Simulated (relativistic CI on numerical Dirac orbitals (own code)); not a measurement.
# Level scheme of No XCII

Computed by Dirac-Coulomb-Breit CI, separate exchange-only KLI orbitals for each configuration, model QED (radiative potential, 1s self-energy scaled to tabulated hydrogen-like ionisation energies), unscaled Slater integrals (own radial code, finite nucleus).

Configurations in the expansion (outside the closed core [Ne]): 3s, 3p, 3d, 4s, 4p, 4d, 4f, 5s, 5p, 5d, 5f, 5g, 6s, 6p, 6d, 7s, 7p. Levels of other configurations are missing.

The lowest level is 3s 2S_1/2, with 100 % of that term; Hund's rules for 3s give 2S with J = 1/2, in agreement.

```
No.  Configuration  Term    J  E (10³ cm⁻¹)    %  Landé g
  1             3s    2S  1/2             0  100    1.960
  2             3p   2P°  1/2          2197  100    0.624
  3             3p   2P°  3/2         17022  100    1.305
  4             3d    2D  3/2         19261  100    0.771
  5             3d    2D  5/2         22224  100    1.173
  6             4s    2S  1/2         59199  100    1.980
  7             4p   2P°  1/2         60089  100    0.643
  8             4p   2P°  3/2         66146  100    1.318
  9             4d    2D  3/2         66992  100    0.783
 10             4d    2D  5/2         68272  100    1.185
 11             4f   2F°  5/2         68674  100    0.842
 12             4f   2F°  7/2         69240  100    1.129
 13             5s    2S  1/2         85189  100    1.988
 14             5p   2P°  1/2         85628  100    0.652
 15             5p   2P°  3/2         88659  100    1.324
 16             5d    2D  3/2         89071  100    0.789
 17             5d    2D  5/2         89731  100    1.191
 18             5f   2F°  5/2         89932  100    0.847
 19             5f   2F°  7/2         90224  100    1.134
 20             5g    2G  7/2         90250  100    0.879
 21             5g    2G  9/2         90421  100    1.102
 22             6s    2S  1/2         98809  100    1.993
 23             6p   2P°  1/2         99057  100    0.656
 24             6p   2P°  3/2        100781  100    1.327
 25             6d    2D  3/2        101013  100    0.793
 26             6d    2D  5/2        101395  100    1.194
 27             7s    2S  1/2        106812  100    1.995
 28             7p   2P°  1/2        106965  100    0.659
 29             7p   2P°  3/2        108036  100    1.329
```

Energies count from the lowest computed level; ° marks odd parity.

The mean weight of the leading LS term, summed over parents, in these 29 levels is 100 %, and that of the leading jj configuration (from the same eigenvectors) 100 %.

At this charge energies of transitions that change n are usually good to better than 1 %, and those within a shell (Δn = 0) to a few per cent.

Time and hardware: the run behind this took 1.4 s of wall time on one thread (processor not recorded).
